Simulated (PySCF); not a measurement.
SMILES C12CC(C=C2)C=C1, singlet (GFN2-xTB optimised geometry):

```
15

C      1.221    -0.522     1.341
C      0.830     0.744     1.341
C      0.159     1.007     0.000
C     -1.097     0.148     0.000
C     -0.706    -1.117     0.000
C      0.816    -1.117     0.000
C      1.051     0.119    -0.887
H      1.698    -1.083     2.121
H      0.908     1.476     2.122
H      0.032     2.049    -0.279
H     -2.092     0.549     0.034
H     -1.301    -2.009     0.034
H      1.298    -2.049    -0.279
H      0.672     0.003    -1.902
H      2.092     0.441    -0.914
```

Computed with B3LYP/def2-TZVP (PySCF).

Q: What are the frontier orbital energies and the dipole moment?

A: HOMO-2 -9.00 eV, HOMO-1 -7.12 eV, HOMO -6.14 eV, LUMO -0.52 eV, LUMO+1 1.01 eV; dipole moment 0.10 D.

On the same geometry PBE/def2-TZVP (PySCF) gives HOMO-2 -7.86 eV, HOMO-1 -6.19 eV, HOMO -5.29 eV, LUMO -1.29 eV, LUMO+1 0.20 eV; dipole moment 0.11 D.

Meta-Löwdin charges at B3LYP/def2-TZVP: C1 -0.14, C2 -0.14, C3 -0.09, C4 -0.14, C5 -0.14, C6 -0.09, C7 -0.16, H8 0.12, H9 0.12, H10 0.10, H11 0.12, H12 0.12, H13 0.10, H14 0.10, H15 0.10.
